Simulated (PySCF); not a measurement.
I₂Sn, triplet, geometry from GFN2-xTB (such geometries of metal compounds can be far from the true shape) (the spin is typed, not shown lowest) (core potentials on I, Sn); PySCF with M062X/def2-SVP, IEF-PCM(2-propanol).

PySCF was given this input:
```python
from pyscf import gto, scf, dft, solvent

mol = gto.Mole()
mol.atom = '''
    Sn    0.040516    0.027288    1.537001
    I     0.872173   -1.509753   -0.721919
    I    -0.910395    1.484010   -0.728082
'''
mol.basis = 'def2-svp'
mol.ecp = {'I': 'def2-svp', 'Sn': 'def2-svp'}
mol.charge = 0
mol.spin = 2
mol.verbose = 4
mol.build()

mf = dft.UKS(mol)
mf.xc = 'm062x'
mf = mf.PCM()
mf.with_solvent.method = 'IEF-PCM'
mf.with_solvent.eps = 19.264
mf.with_solvent.r_probe = 0.5
mf.kernel()
```

The log (banner, timings and long lists left out):

```
PySCF version 2.14.0

[INPUT] verbose = 4
[INPUT] num. atoms = 3
[INPUT] num. electrons = 72
[INPUT] charge = 0
[INPUT] spin (= nelec alpha-beta = 2S) = 2
[INPUT] symmetry False subgroup None
[INPUT] Mole.unit = angstrom
[INPUT] Symbol           X                Y                Z      unit          X                Y                Z       unit  Magmom
[INPUT]  1 Sn     0.040516000000   0.027288000000   1.537001000000 AA    0.076564143663   0.051566846487   2.904510943183 Bohr   0.0
[INPUT]  2 I      0.872173000000  -1.509753000000  -0.721919000000 AA    1.648168103240  -2.853019685740  -1.364229194120 Bohr   0.0
[INPUT]  3 I     -0.910395000000   1.484010000000  -0.728082000000 AA   -1.720397215173   2.804372466116  -1.375875576226 Bohr   0.0

nuclear repulsion = 298.735361002628
number of shells = 30
number of NR pGTOs = 183
number of NR cGTOs = 78
basis = def2-svp
ecp = {'I': 'def2-svp', 'Sn': 'def2-svp'}

******** <class 'pyscf.solvent._attach_solvent.PCMUKS'> ********
method = PCMUKS
initial guess = minao
damping factor = 0
level_shift factor = 0
DIIS = <class 'pyscf.scf.diis.CDIIS'>
diis_start_cycle = 1
diis_space = 8
diis_damp = 0
SCF conv_tol = 1e-09
SCF conv_tol_grad = None
SCF max_cycles = 50
direct_scf = True
direct_scf_tol = 1e-13
number electrons alpha = 37  beta = 35
XC library pyscf.dft.libxc version 7.1.2
    S. Lehtola, C. Steigemann, M. J. T. Oliveira, and M. A. L. Marques,  SoftwareX 7, 1–5 (2018)
XC functionals = m062x
    Y. Zhao and D. G. Truhlar,  Theor. Chem. Acc. 120, 215 (2008)
    Y. Zhao and D. G. Truhlar,  Theor. Chem. Acc. 120, 215 (2008)
radial grids:
    Treutler-Ahlrichs [JCP 102, 346 (1995); DOI:10.1063/1.469408] (M4) radial grids

becke partition: Becke, JCP 88, 2547 (1988); DOI:10.1063/1.454033
pruning grids: <function nwchem_prune>
grids dens level: 3
symmetrized grids: False
atomic radii adjust function: <function treutler_atomic_radii_adjust>
small_rho_cutoff = 0
******** <class 'pyscf.solvent.pcm.PCM'> (In testing) ********

WARN: PCM is an experimental feature. It is still in testing.
Features and APIs may be changed in the future.

lebedev_order = 29 (302 grids per sphere)
eps = 19.264
frozen = False
Set gradient conv threshold to 3.16228e-05
tot grids = 65880
PCM E_diel = -1.55280441280849
Solvent Energy = -1.55280441280849
init E= -724.531702383895

PCM E_diel = -0.0346800332110929
Solvent Energy = -0.0346800332110929
cycle= 1 E= -806.728273973529  delta_E= -82.2  |g|= 2.73  |ddm|= 9.19

PCM E_diel = -0.298221930281475
Solvent Energy = -0.298221930281475
cycle= 2 E= -807.090396631917  delta_E= -0.362  |g|= 1.94  |ddm|= 7.11

PCM E_diel = -0.0494870750467891
Solvent Energy = -0.0494870750467891
cycle= 3 E= -809.205206627769  delta_E= -2.11  |g|= 0.561  |ddm|= 3.63

PCM E_diel = -0.00556060196850921
Solvent Energy = -0.00556060196850921
cycle= 4 E= -809.450456657432  delta_E= -0.245  |g|= 0.25  |ddm|=  1.8
PCM E_diel = -0.000650741343464298
Solvent Energy = -0.000650741343464298
cycle= 5 E= -809.508118492856  delta_E= -0.0577  |g|= 0.0625  |ddm|= 0.43
PCM E_diel = -0.00104766114312484
Solvent Energy = -0.00104766114312484
cycle= 6 E= -809.513712801089  delta_E= -0.00559  |g|= 0.0223  |ddm|= 0.184
PCM E_diel = -0.00132712424631532
Solvent Energy = -0.00132712424631532
cycle= 7 E= -809.514466671086  delta_E= -0.000754  |g|= 0.00619  |ddm|= 0.0795
PCM E_diel = -0.00134101078859694
Solvent Energy = -0.00134101078859694
cycle= 8 E= -809.514529462227  delta_E= -6.28e-05  |g|= 0.00229  |ddm|= 0.0214
PCM E_diel = -0.00133164272225224
Solvent Energy = -0.00133164272225224
cycle= 9 E= -809.514543912078  delta_E= -1.44e-05  |g|= 0.00106  |ddm|= 0.00996
PCM E_diel = -0.00133595178916477
Solvent Energy = -0.00133595178916477
cycle= 10 E= -809.514548545651  delta_E= -4.63e-06  |g|= 0.00058  |ddm|= 0.00608
PCM E_diel = -0.001331588362792
Solvent Energy = -0.001331588362792
cycle= 11 E= -809.514550177915  delta_E= -1.63e-06  |g|= 0.000194  |ddm|= 0.00469
PCM E_diel = -0.00133119099275914
Solvent Energy = -0.00133119099275914
cycle= 12 E= -809.514550380938  delta_E= -2.03e-07  |g|= 8.33e-05  |ddm|= 0.0017
PCM E_diel = -0.00133118669287936
Solvent Energy = -0.00133118669287936
cycle= 13 E= -809.514550426504  delta_E= -4.56e-08  |g|= 8.47e-05  |ddm|= 0.000528
PCM E_diel = -0.00133116897061611
Solvent Energy = -0.00133116897061611
cycle= 14 E= -809.514550459405  delta_E= -3.29e-08  |g|= 7.03e-05  |ddm|= 0.000402
PCM E_diel = -0.00133111081030644
Solvent Energy = -0.00133111081030644
cycle= 15 E= -809.514550526362  delta_E= -6.7e-08  |g|= 6.31e-05  |ddm|= 0.000946
PCM E_diel = -0.0013311100984005
Solvent Energy = -0.0013311100984005
cycle= 16 E= -809.514550609634  delta_E= -8.33e-08  |g|= 4.24e-05  |ddm|= 0.00165
PCM E_diel = -0.00133105191352891
Solvent Energy = -0.00133105191352891
cycle= 17 E= -809.514550648702  delta_E= -3.91e-08  |g|= 2.46e-05  |ddm|= 0.00141
PCM E_diel = -0.00133097435870894
Solvent Energy = -0.00133097435870894
cycle= 18 E= -809.514550657873  delta_E= -9.17e-09  |g|= 1.53e-05  |ddm|= 0.000637
PCM E_diel = -0.00133101593691591
Solvent Energy = -0.00133101593691591
cycle= 19 E= -809.514550661017  delta_E= -3.14e-09  |g|= 7.93e-06  |ddm|= 0.000343
PCM E_diel = -0.00133096301970691
Solvent Energy = -0.00133096301970691
cycle= 20 E= -809.514550661767  delta_E= -7.49e-10  |g|= 3.75e-06  |ddm|= 0.000128
PCM E_diel = -0.00133099575460904
Solvent Energy = -0.00133099575460904
Extra cycle  E= -809.51455066182  delta_E= -5.37e-11  |g|= 2.44e-06  |ddm|= 1.84e-05
converged SCF energy = -809.51455066182  <S^2> = 2.0184305  2S+1 = 3.0122619
```
